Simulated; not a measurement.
Born–Oppenheimer molecular dynamics of CH5ClZn (8 atoms, charge 0, multiplicity 1). It starts at the highest image of a converged band. Of that band: Neighbouring images differ by up to 1.6 eV, so the band resolves the path poorly. A vibrational analysis at the climbing image gives 2 clearly imaginary modes (1509i, 146i cm⁻¹): a point of higher order, so a lower path passes nearby.

All numbers below come from RKS PBE-D4/def2-SVP.

```
ensemble                      : NVE (velocity Verlet)
time step                     : 0.5 fs
steps asked                   : 200
starting velocities drawn for : 300 K
seed                          : 10140
```

First frame:

```xyz
8
Properties=species:S:1:pos:R:3
Zn -0.434 0.387 0.109
C -0.010 0.011 2.199
H -0.767 -0.490 2.836
H 0.773 -0.745 1.969
H 0.475 0.819 2.785
Cl 0.320 -0.249 -1.763
H -1.696 1.461 0.730
H -1.057 0.911 1.490
```

Question: How far do the bonds stretch over the last three quarters of this one trajectory? (Pairs bonded in most of those frames.)

Answer: 
```json
{"bond": "Zn1–Cl6", "mean (Å)": "2.161", "spread (Å)": "0.057", "shortest": "2.05", "longest": "2.24"}
{"bond": "Zn1–H7", "mean (Å)": "1.569", "spread (Å)": "0.066", "shortest": "1.46", "longest": "1.70"}
{"bond": "C2–H3", "mean (Å)": "1.117", "spread (Å)": "0.042", "shortest": "1.05", "longest": "1.18"}
{"bond": "C2–H4", "mean (Å)": "1.124", "spread (Å)": "0.052", "shortest": "1.03", "longest": "1.23"}
{"bond": "C2–H5", "mean (Å)": "1.119", "spread (Å)": "0.049", "shortest": "1.04", "longest": "1.20"}
{"bond": "C2–H8", "mean (Å)": "1.128", "spread (Å)": "0.072", "shortest": "0.99", "longest": "1.26"}
```

Mean temperature of the second half: 2255 K. The conserved energy stayed within 0.55 meV per atom of its start (net change 0.11 meV per atom), so the integration is sound. The kinetic energy rose, since the run started high on the potential surface and went downhill. It ends in pieces (CH4 + ClHZn), so much of that is their flight and rotation, not heat. A run of 0.1 ps of so small a system gives no equilibrium averages. The orbitals stay closed-shell, which can raise the energy where a bond breaks towards radicals; this wasn't checked here.

Time of the run: 4.3 min on 2 threads of Arm Neoverse V1 (shared host), peak memory 0.12 GiB.
